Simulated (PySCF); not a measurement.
Compound: C4H4BBrO.
SMILES with atom numbers: `[BH2:1][c:2]1[cH:3][cH:4][o:5][c:6]1[Br:7]` (hydrogens: H8, H9 on B1; H10 on C3; H11 on C4)

Method: PBE0-D3(BJ)/def2-SVP geometry optimisation, gas phase (PySCF); density fitting, grid level 1; the optimiser is geomeTRIC in internal coordinates, started from a GFN2-xTB structure with every atom displaced at random (about 0.01 Å).

Step 0: E = -76951.7384 eV
```
atom  x, y, z in Å  |  force x, y, z in eV/Å
B1     -1.7860   -0.6586    0.3364   -0.122   1.948  -0.089
C2     -0.3983   -0.1247    0.0675    0.268   0.468  -0.084
C3      0.8029   -0.8674   -0.1032    2.215   1.205  -0.343
C4      1.8544    0.0287   -0.3194   -4.353  -1.200   0.730
O5      1.3365    1.2827   -0.2988   -0.137   0.340   0.043
C6      0.0251    1.1919   -0.0690    0.167  -0.005  -0.059
Br7    -0.9061    2.7847    0.0097    0.033  -0.017  -0.006
H8     -1.9768   -1.7787    0.4128   -0.311  -1.886   0.143
H9     -2.6866    0.1329    0.4601   -0.128  -0.033   0.035
H10     0.9097   -1.9307   -0.0522   -0.011  -0.744   0.017
H11     2.8681   -0.0867   -0.4669    2.379  -0.075  -0.387
```

Step 1: E = -76951.8553 eV
```
atom  x, y, z in Å  |  force x, y, z in eV/Å
B1     -1.7961   -0.6231    0.3485   -0.010  -0.187  -0.263
C2     -0.3684   -0.1122    0.1802    0.074  -0.103   0.308
C3      0.8582   -0.8667    0.0068   -0.442  -0.137  -0.768
C4      1.8028    0.0077   -0.4119    0.932  -0.041   0.815
O5      1.3103    1.2786   -0.3925   -0.110   0.046   0.047
C6      0.0330    1.1946   -0.0275   -0.015   0.057  -0.272
Br7    -0.8963    2.7868    0.0585   -0.018   0.019  -0.024
H8     -2.0164   -1.8155    0.2550    0.042   0.143   0.195
H9     -2.7203    0.1455    0.4329   -0.020   0.053   0.110
H10     0.9426   -1.9533    0.0640    0.069   0.132   0.096
H11     2.8935   -0.0684   -0.5370   -0.502   0.019  -0.244
```

Task: Estimate the geometry and energy of step 2. (The exact step hangs on the optimiser's Hessian estimate; all steps are aligned on step 1, rigid shifts and turns removed.)

Result: E = -76951.9100 eV, largest force 0.788 eV/Å
```
atom  x, y, z in Å  |  force x, y, z in eV/Å
B1     -1.8006   -0.6270    0.3465   -0.027  -0.042   0.176
C2     -0.3762   -0.1223    0.1385    0.010   0.014  -0.788
C3      0.8412   -0.8693   -0.1008    0.021  -0.187   0.332
C4      1.8400    0.0186   -0.3210   -0.090  -0.027  -0.047
O5      1.3276    1.2837   -0.3313   -0.057   0.123   0.126
C6      0.0235    1.1859   -0.0795    0.163   0.061   0.328
Br7    -0.9170    2.7744   -0.0287    0.008   0.002  -0.013
H8     -2.0371   -1.8141    0.3616    0.050   0.034  -0.015
H9     -2.7040    0.1559    0.5164    0.000   0.019  -0.046
H10     0.9248   -1.9542   -0.0917    0.053  -0.008   0.128
H11     2.9207   -0.0576   -0.4328   -0.131   0.010  -0.181
```

The energy changes by -0.0547 eV. The first-order estimate −F·Δx gives -0.1793 eV and the mean of the old and new forces, exact on a quadratic surface, -0.0541 eV. The step makes an angle of 71° with the force vector and moves no atom by more than 0.157 Å.

What follows is the cost of the whole optimisation. The run took 86 s on one thread, Arm Neoverse V1 (aarch64), shared host, and the process peaked at 0.58 GiB of memory.
